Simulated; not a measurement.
Two structures of CH5FOSi, singlet, reached by relaxing down either side of one saddle point (PBE0-D4/def2-TZVP). Energies are electronic, without zero-point energy. Program: an electronic-structure code. Basis: def2-TZVPP and def2-QZVPP. Cores are frozen in the correlated methods. Extrapolation: Hartree–Fock as exp(−7.88 √X), correlation as X^−2.97. First:

```xyz
9
angstrom
Si -1.2150 -0.1187 0.5102
F -1.3198 1.2943 1.2481
O -0.1862 -0.0500 -0.7425
C 1.2162 0.0762 -0.6382
H 1.4998 1.1229 -0.4986
H -0.7302 -1.0775 1.5330
H -2.5412 -0.4465 -0.0447
H 1.6139 -0.5117 0.1969
H 1.6625 -0.2889 -1.5642
```

Second:

```
9
angstrom
Si -0.8286 -0.7046 0.1867
F 0.0361 2.3401 0.8489
O 0.2370 -1.5898 -0.7187
C 0.7950 -0.2490 -0.5224
H 0.2122 1.5144 0.4472
H -0.9609 -1.0666 1.6109
H -2.0856 -0.2943 -0.4679
H 1.7092 -0.2580 0.0691
H 0.8854 0.3078 -1.4538
```

Which bonds change from the first to the second?

CH₅FOSi ([CH3][O][SiH2][F]) → CH₄OSi ([CH2]1[O][SiH2]1) + HF; bonds formed: Si1–C4, F2–H5; bonds broken: Si1–F2, C4–H5.

Give the saddle point's structure and its height above each. (An estimate is asked for; the value comes from the calculation.)

Computed: 3.903 eV above the first and 0.538 eV above the second (CCSD(T) at an estimated basis limit (MP2 extrapolated from triple and quadruple zeta, plus CCSD(T) − MP2 in triple zeta)).
| atom | x (Å) | y (Å) | z (Å) |
| --- | --- | --- | --- |
| Si1 | -0.8037 | -0.3675 | 0.2985 |
| F2 | -0.4639 | 1.6029 | 0.8472 |
| O3 | 0.1281 | -1.4000 | -0.5872 |
| C4 | 0.9026 | -0.1469 | -0.5431 |
| H5 | 0.2909 | 1.0847 | 0.2455 |
| H6 | -0.9047 | -0.7674 | 1.7108 |
| H7 | -2.0428 | 0.0142 | -0.3972 |
| H8 | 1.8553 | -0.2892 | -0.0328 |
| H9 | 1.0381 | 0.2691 | -1.5416 |

T1 diagnostic: at most 0.014.

Labels in which every atom is bracketed show which atoms are joined, not bond orders.

For scale, one of the runs: CCSD(T)/def2-TZVPP, 205 basis functions, launched by `dft run in.yaml --threads 4 --pin off --events-out ev --progress --plain --max-ram 9574MiB`. Time: 44 s of wall clock on 4 CPU threads of an Arm Neoverse V1; the host was shared. Peak host memory: 2.7 GiB.
